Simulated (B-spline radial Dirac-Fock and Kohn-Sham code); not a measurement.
# Energy-loss ionisation edge O2 of Rn

System: neutral radon in the configuration [Xe] 4f14 5d10 6s2 6p6. The computed values come from a radial atomic solver: the first Born approximation with generalised oscillator strengths from a Dirac-Hartree-Slater potential (longitudinal and transverse terms; continuum final states only, so no white lines or fine structure). The edge is taken at 164.0 eV (tabulated value).

The run's input, task.json:

```json
{"items": [{
  "Z": 86,
  "q": 0,
  "cfg": [[1, 0, 2], [2, 0, 2], [2, 1, 6], [3, 0, 2], [3, 1, 6], [3, 2, 10], [4, 0, 2], [4, 1, 6], [4, 2, 10], [4, 3, 14], [5, 0, 2], [5, 1, 6], [5, 2, 10], [6, 0, 2], [6, 1, 6]],
  "A": 222,
  "rrms": 5.6915,
  "do": "eels",
  "beams": [[60, 50], [80, 100], [100, 10], [100, 50], [100, 100], [120, 5], [120, 50], [120, 100], [200, 5], [200, 20], [200, 50], [200, 100], [300, 10], [300, 20]],
  "edges": {"O2": 164.0}
}]}
```

Command: `python xray2_run.py task.json out`

Partial cross sections σ(β, Δ) in barn, integrated over a window Δ above the edge and up to the collection semi-angle β, for parallel illumination:

| E₀ (kV) | β (mrad) | Δ = 25 eV | Δ = 50 eV | Δ = 100 eV | Δ = 200 eV | Δ = 300 eV |
| --- | --- | --- | --- | --- | --- | --- |
| 60 | 50 | 8270 | 13000 | 17900 | 21500 | 22500 |
| 80 | 100 | 7110 | 11300 | 16100 | 20700 | 22700 |
| 100 | 10 | 2240 | 3320 | 4240 | 4790 | 4980 |
| 100 | 50 | 5920 | 9390 | 13200 | 16400 | 17500 |
| 100 | 100 | 6040 | 9620 | 13700 | 17500 | 19200 |
| 120 | 5 | 1280 | 1890 | 2420 | 2740 | 2850 |
| 120 | 50 | ? | ? | ? | ? | ? |
| 120 | 100 | 5320 | 8470 | 12000 | 15400 | 16900 |
| 200 | 5 | 1220 | 1810 | 2320 | 2640 | 2750 |
| 200 | 20 | 3300 | 5120 | 6850 | 7980 | 8290 |
| 200 | 50 | 3880 | 6170 | 8720 | 11100 | 12200 |
| 200 | 100 | 3880 | 6180 | 8740 | 11200 | 12300 |
| 300 | 10 | 2050 | 3090 | 4000 | 4550 | 4730 |
| 300 | 20 | 2960 | 4650 | 6370 | 7640 | 8010 |

Task: Give the row for 120 kV and 50 mrad.

Result: 5260 b for 25 eV, 8360 b for 50 eV, 11800 b for 100 eV, 14800 b for 200 eV, 15900 b for 300 eV.
